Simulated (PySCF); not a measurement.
A side-by-side comparison of computed properties.

First species: C6H11OP3.
InChI=1S/C6H11OP3/c1-6(7)4-10(5-9)3-2-8/h4-5,8-9H2,1H3

Second species: C5H4N2O.
InChI=1S/C5H4N2O/c1-4-5(2-6,3-7)8-4/h4H,1H3/t4-/m1/s1

Levels: PBE0/pcSseg-1 for dipole moment, HOMO energy, LUMO energy and HOMO–LUMO gap; GFN2-xTB for rotational constant A and rotational constant C. Geometries: GFN2-xTB. Each species is one conformer at its optimised geometry, gas phase, non-relativistic unless stated. Electronic properties by PySCF.

The conformers computed, where there is a choice (atom-mapped SMILES and torsion angles):
- `[CH3:1][C:2](=[O:3])[CH2:4][P:5]([C:6]#[C:7][PH2:8])[CH2:9][PH2:10]`: C1–C2–C4–P5 102°, C2–C4–P5–C6 -38°, C4–P5–C9–P10 -170°, H–P10–C9–P5 53°, H–P10–C9–P5 -39°

(1) Which of the two has the higher dipole moment, and by how much?

(2) Which of the two has the higher rotational constant C, and by how much?

(3) Which of the two has the higher LUMO energy, and by how much?

(4) Which has the higher HOMO–LUMO gap?

(5) Which has the higher rotational constant A?

(6) Which has the higher HOMO energy?

## Answers

(1) The second: 4.50 D against 2.48 D, a difference of 2.02 D.

(2) The second: 1.357 GHz against 0.413 GHz, a difference of 0.944 GHz.

(3) The first: -0.81 eV against -1.38 eV, a difference of 0.57 eV.

(4) The second: 8.10 eV against 6.05 eV, a difference of 2.05 eV.

(5) The second: 2.804 GHz against 0.774 GHz, a difference of 2.030 GHz.

(6) The first: -6.86 eV against -9.48 eV, a difference of 2.62 eV.

On the first: The dipole equals about 8.3 × 10⁻³⁰ C·m (1 D = 3.33564 × 10⁻³⁰ C·m).

On the second: The dipole equals about 15.0 × 10⁻³⁰ C·m (1 D = 3.33564 × 10⁻³⁰ C·m).

Time and hardware: of two timed runs behind this (PBE0/pcSseg-1 NMR shielding; inputs of 12 to 21 atoms), the shorter took 14 s of wall time and the longer 92 s, on one thread of Arm Neoverse V1 (where recorded). Some hosts were shared with other jobs, which can slow a run.
